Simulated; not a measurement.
Minus the highest occupied eigenvalue as an estimate of the ionisation energy, Rh to Rh19+. The LB94 potential has the -1/r tail that LDA and GGA lack but no energy functional. All-electron calculation, scalar-relativistic Kohn-Sham, LB94 model potential, spin-polarised, spherical densities, finite nucleus; open shells are filled with parallel spins first (spin-orbit coupling, left out, can overturn this in heavy ions); Fermi nuclear charge, rms radius 4.4945 fm. Program: a radial shooting solver on a logarithmic mesh with Libxc functionals.

\begin{tabular}{lrrrrrr}
species & configuration & HOMO & -e(HOMO) (eV) & <r> (bohr) & IE, NIST (eV) & kind \\ \hline
Rh & [Kr] 4d8 5s1 & 5s up & 8.973 & 3.03 & 7.459 & exp. \\
Rh+ & [Kr] 4d8 & 4d down & 19.870 & 1.52 & 18.080 & semi-emp. \\
Rh2+ & [Kr] 4d7 & 4d down & 32.709 & 1.43 & 31.060 & semi-emp. \\
Rh3+ & [Kr] 4d6 & 4d down & 47.015 & 1.36 & 42 & theory \\
Rh4+ & [Kr] 4d5 & 4d up & 64.116 & 1.31 & 63 & theory \\
Rh5+ & [Kr] 4d4 & 4d up & 80.666 & 1.26 & 80 & theory \\
Rh6+ & [Kr] 4d3 & 4d up & 98.181 & 1.22 & 97 & theory \\
Rh7+ & [Kr] 4d2 & 4d up & 116.61 & 1.18 & 115 & theory \\
Rh8+ & [Kr] 4d1 & 4d up & 135.92 & 1.14 & 135 & theory \\
Rh9+ & [Kr] & 4p & 208.97 & 0.982 & 207.51 & semi-emp. \\
Rh10+ & [Ar] 3d10 4s2 4p5 & 4p down & 231.84 & 0.963 & 228 & theory \\
Rh11+ & [Ar] 3d10 4s2 4p4 & 4p down & 255.38 & 0.945 & 252 & theory \\
Rh12+ & [Ar] 3d10 4s2 4p3 & 4p up & 281.44 & 0.935 & 277 & theory \\
Rh13+ & [Ar] 3d10 4s2 4p2 & 4p up & 306.04 & 0.918 & 306 & theory \\
Rh14+ & [Ar] 3d10 4s2 4p1 & 4p up & 331.26 & 0.902 & 331.6 & semi-emp. \\
Rh15+ & [Ar] 3d10 4s2 & 4s & 395.92 & 0.850 & 389.3 & theory \\
Rh16+ & [Ar] 3d10 4s1 & 4s up & 423.91 & 0.840 & 416.0 & semi-emp. \\
Rh17+ & [Ar] 3d10 & 3d & 734.85 & 0.361 & 739 & theory \\
Rh18+ & [Ar] 3d9 & 3d down & 793.66 & 0.354 & 794 & theory \\
Rh19+ & [Ar] 3d8 & 3d down & 853.95 & 0.348 & 857 & theory \\
\end{tabular}

Reference values: NIST Atomic Spectra Database (exp. = measured, semi-emp. = semi-empirical, theory = theoretical value adopted there). Open shells are spherical and high-spin; term and fine-structure splittings are not resolved.

Timing: 20 timed runs behind this took 0.09 to 2.4 s of wall time each (median 0.12 s), on one thread (processor not recorded).
